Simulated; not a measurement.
The mean radii <r> (bohr) of the occupied orbitals of an atom or ion are listed with their occupations. Method: scalar-relativistic Kohn-Sham, LDA (Slater exchange, Perdew-Wang correlation), spin-unpolarised, spherical densities, finite nucleus; Fermi nuclear charge, rms radius of each element as measured or else 0.836 A^(1/3) + 0.57 fm; computed with a radial shooting solver on a logarithmic mesh with Libxc functionals.

| orbital | occ. | <r> |
|---|---|---|
| 1s | 2 | 0.01261 |
| 2s | 2 | 0.05288 |
| 2p | 6 | 0.05001 |
| 3s | 2 | 0.1366 |
| 3p | 6 | 0.1420 |
| 3d | 10 | 0.1295 |
| 4s | 2 | 0.2941 |
| 4p | 6 | 0.3190 |
| 4d | 10 | 0.3299 |
| 4f | 14 | 0.3214 |
| 5s | 2 | 0.6001 |
| 5p | 6 | 0.6774 |
| 5d | 10 | 0.7822 |
| 6s | 2 | 1.282 |
| 6p | 6 | 1.552 |
| 5f | 6 | 1.083 |
| 6d | 1 | 2.114 |

Name the element and its charge.

Answer. Z = 97, berkelium, charge +4: Bk4+ in [Rn] 5f6 6d1. The 1s radius gives Z: for a bare nucleus <r> = (2 gamma + 1)/(2Z) with gamma = sqrt(1 - (Z/c)^2), 0.01244 bohr for Z = 97, and screening makes it slightly larger (0.01261 here). The occupations add up to 93, and the charge is Z minus that.

Time and hardware: the calculation behind this took 0.27 s on one thread (processor not recorded).
